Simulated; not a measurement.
Reading a saddle point

A first-order saddle point of CH6OSSi, singlet, PBE0-D4/def2-TZVP, with one imaginary mode of 1158i cm⁻¹:

```
10
angstrom
Si -0.2882 0.9297 -0.0024
S 2.1436 0.1297 0.1431
O -1.7839 0.2475 -0.2366
C -0.8540 -0.8653 -0.3794
H 0.7055 -0.5601 -0.1690
H -0.2124 1.4827 1.3614
H 0.0865 1.7716 -1.1512
H 2.0438 -0.2214 1.4352
H -0.9947 -1.6299 0.3856
H -0.8460 -1.2843 -1.3866
```

Program: an electronic-structure code. Basis: def2-TZVPP and def2-QZVPP. Cores are frozen in the correlated methods. Extrapolation: Hartree–Fock as exp(−7.88 √X), correlation as X^−2.97.

Q: Which contacts change along the imaginary mode, and what lies on either side? (Judge from chemistry; the calculation decides.)

A: Computed: The step is CH₆OSSi ([CH3][O][SiH2][SH]) → CH₄OSi ([CH2]1[O][SiH2]1) + H₂S, with the molecules in contact on both sides. Shortening one way: Si1–C4, S2–H5; lengthening the same way: Si1–S2, C4–H5.
| pair | one side (Å) | saddle (Å) | other side (Å) |
| --- | --- | --- | --- |
| Si1–C4 | 2.69 | 1.92 | 1.80 |
| S2–H5 | 3.27 | 1.63 | 1.34 |
| Si1–S2 | 2.13 | 2.56 | 3.15 |
| C4–H5 | 1.09 | 1.60 | 3.79 |

Q: Which side is lower, and how far does the saddle lie above each? (Judge from chemistry; the value comes from the calculation.)

A: The calculation gives: The side with Si1–S2, C4–H5 short is lower by 58.15 kcal/mol; the saddle lies 81.47 kcal/mol above it and 23.31 kcal/mol above the other (CCSD(T) at an estimated basis limit (MP2 extrapolated from triple and quadruple zeta, plus CCSD(T) − MP2 in triple zeta); electronic energies).

T1 diagnostic: at most 0.014.

Labels in which every atom is bracketed show which atoms are joined, not bond orders.

For scale, one of the runs: CCSD(T)/def2-TZVPP, 230 basis functions, launched by `dft run in.yaml --threads 4 --pin off --events-out ev --progress --plain --max-ram 9574MiB`. The run took 57 s on 4 CPU threads of an Arm Neoverse V2 (shared host), with 3.7 GiB of host memory at its peak.
